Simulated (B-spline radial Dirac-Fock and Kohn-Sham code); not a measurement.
# Bh⁷⁺ 4d5/2: cross section and angular parameters

System: Bh⁷⁺, configuration 1s2 2s2 2p6 3s2 3p6 3d10 4s2 4p6 4d10 4f14 5s2 5p6 5d10 5f14 6s2 6p6 (predicted ground configuration); threshold 1376.3 eV (orbital energy of the model). These are calculated numbers from a radial B-spline solver; the model is Dirac-Hartree-Slater photoionisation with a Latter tail; cross sections with all multipoles, angular parameters from the dipole term and its interference with E2.

| hν (eV) | σ (kb) | β | γ | δ |
| --- | --- | --- | --- | --- |
| 1800 | 236 | 0.510 | 0.236 | 0.142 |
| 2530 | 144 | 1.044 | 0.106 | 0.022 |
| 2984.4 | ? | ? | ? | ? |
| 3290 | 90.1 | 1.239 | -0.048 | 0.010 |
| 4630 | 44.0 | 1.354 | -0.022 | 0.025 |
| 4680 | 42.9 | 1.356 | -0.017 | 0.025 |
| 6550 | 19.4 | 1.382 | 0.250 | 0.052 |
| 8480 | 9.95 | 1.361 | 0.577 | 0.079 |
| 9251.7 | 7.85 | 1.348 | 0.704 | 0.090 |
| 12000 | 3.78 | 1.294 | 1.114 | 0.128 |
| 12400 | 3.44 | 1.285 | 1.169 | 0.133 |
| 13900 | 2.46 | 1.255 | 1.365 | 0.154 |

Question: Give the values at Ag Lα (2984.4 eV).

Answer: σ = 108 kb, β = 1.180, γ = -0.006, δ = 0.011.
